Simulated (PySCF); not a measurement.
# What settings do to a single point of [Au(HCN)2]+

The sound run of [Au(HCN)2]+ (singlet) uses PySCF 2.14.0, RKS BP86, Au def2-SVP with ECP60, N def2-SVP, C def2-SVP, H def2-SVP; non-relativistic Hamiltonian with scalar-relativistic core potentials where named; density fitting; no spin-orbit coupling, grid (50, 194), threshold 1e-8 Eh and 55 cycles, at the relaxed geometry:

```xyz
7

Au    0.0000    0.0000    0.0000
N     0.0000    0.0000    1.9711
C     0.0000    0.0000    3.1313
H     0.0000    0.0000    4.2249
N     0.0000    0.0000   -1.9711
C     0.0000    0.0000   -3.1313
H     0.0000    0.0000   -4.2249
```

There Au1 has a Mulliken charge of 0.35 e and the dipole about the centre of mass is 0.00 D. Each run below changes one thing and starts from free metal ions and neutral atoms unless it says otherwise; with 55 cycles, smearing, a level shift and second-order steps follow where DIIS fails, and their cycles count. Energy shifts count from the sound run.

| change | outcome | cycles | energy shift (eV) | largest force component (eV/Å) | charge on Au1 (e) | dipole about the centre of mass (D) |
| --- | --- | --- | --- | --- | --- | --- |
| charge changed by +1, spin kept, limit 66 cycles | refused | – | – | – | – | – |

Q: One further run converged with energy shift (eV) 0.60, largest force component (eV/Å) 4.72, charge on Au1 (e) 0.39, dipole about the centre of mass (D) 0.00. Which change was it?
A. grid (40, 110)
B. start from a density of up to 30 smeared cycles (not counted)
C. all coordinates × 1.05

A: C.

Q: And the other changes listed?

A: 
```csv
change,outcome,cycles,energy shift (eV),largest force component (eV/Å),charge on Au1 (e),dipole about the centre of mass (D)
start from a density of up to 30 smeared cycles (not counted),converged,8,0.0000,0.00,0.35,0.00
"grid (40, 110)",converged,9,0.0041,0.07,0.35,0.00
```

Forces carry noise of the integration grid, about 0.01 to 0.03 eV/Å.

Run times: 5 of the runs behind this (PySCF; inputs of 7 atoms) took 2.7 to 17 s of wall time each (median 3.4 s), on 2 threads of Arm Neoverse V1. The hosts were shared, so the times are rough.
